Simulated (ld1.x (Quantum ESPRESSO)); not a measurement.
**Building the PAW potential for francium (Fr) (LDA (PZ), scalar-relativistic).**

- Element: francium
- Generator: ld1.x (Quantum ESPRESSO) 7.5
- Type: PAW
- Functional: LDA (PZ)
- Relativity: scalar-relativistic
- Frozen core: [Xe] 4f14 5d10
- Valence charge: 9
- Reference configuration: 6s2 6p6 6d0 7s1 7p0
- Partial waves: 6s (bound): rcut 2.35, rcutus 3.05 bohr; 7s (bound): rcut 2.35, rcutus 3.05 bohr; 6p (bound): rcut 3.50, rcutus 4.45 bohr; 7p (bound, empty): rcut 3.50, rcutus 4.45 bohr; 6d (bound, empty): rcut 3.50, rcutus 4.35 bohr; 6d channel at 3.75 Ry: rcut 3.50, rcutus 4.35 bohr
- Local potential: all-electron potential smoothed inside 3.80 bohr (lloc = -1)
- Core correction: Bessel-smoothed model core inside 1.65 bohr
- Augmentation charge: PSQ, radius 2.05 bohr

All-electron outer shells of the reference configuration (LDA (PZ), scalar-relativistic, ld1.x):

```
shell  level (eV)  outermost node (bohr)  outermost maximum (bohr)
   5p     -143.56                   0.44                      0.79
   5d      -57.70                   0.47                      0.91
   6s      -28.70                   0.88                      1.58
   6p      -12.34                   1.01                      1.93
   7s       -2.34                   2.12                      4.52
   7p       -0.65                   2.80                      6.83
   6d       -0.31                   1.29                      4.36
```

Task: Is a potential produced?

Result: No. ld1.x (Quantum ESPRESSO) 7.5 stopped with "new_paw_hamiltonian: negative rho": the spherical valence density built from the smooth waves and the augmentation charge turned negative at some radius.

Timing: the run behind this lasted 0.16 s of wall time on one thread (processor not recorded).
